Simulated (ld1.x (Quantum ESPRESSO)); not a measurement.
**Configuration tests for mercury (Hg) (PAW)**

ld1.x (Quantum ESPRESSO) 7.5 input, shortened:

```
&input
   title='Hg', zed=80., rel=1, dft='PBE', iswitch=3,
   config='[Xe] 4f14 5d10 6s1.5 6p0.5'
 /
 &inputp
   pseudotype=3, lpaw=.true., tm=.true., lloc=-1, rcloc=1.75,
   nlcc=.true., new_core_ps=.true., rcore=1.25,
   which_augfun='GAUSS', rmatch_augfun=1.15
 /
6
6S  1  0   1.50   0.00  1.65  1.95  0.0
6S  1  0   0.00   0.80  1.65  1.95  0.0
5P  2  1   6.00   0.00  1.55  2.05  0.0
6P  3  1   0.50   0.00  1.55  2.05  0.0
5D  3  2  10.00   0.00  1.75  2.40  0.0
5D  3  2   0.00   1.10  1.75  2.40  0.0
 &test
   configts(1)='5p6 5d10 6s1.5 6p0.5'
 /
```

Energies are relative to the spin-unpolarised reference configuration 5p6 5d10 6s1.5 6p0.5; without spin polarisation the order of configurations can differ from experiment. Not all tests gave a result: test run stopped at test 5 of 7 (negative rho).

Its overlap operator is not positive definite in a basis up to 400 Ry (lowest eigenvalue d -1.84), so the file is unfit for use: the generalised eigenproblem breaks down once the basis is large enough, and its test numbers describe a broken file.

```tsv
valence configuration	charge	ΔE all-electron (eV)	error AE − PS (meV)
5p6 5d10 6s2 6p0	0	-2.948	+2.9
5p6 5d10 6s1 6p0	+1	7.740	+2.1
5p6 5d10 6s0 6p0	+2	26.715	+39
5p6 5d10 6s0 6p2	0	9.628	+17
```

Note: ghost state, extra bound levels that the all-electron valence spectrum of the same l lacks: s at -73.3 eV (d not tested). A true bound ghost makes a file unfit for plane-wave use.

The calculation behind this took 2.6 s (wall time) on one thread (processor not recorded).
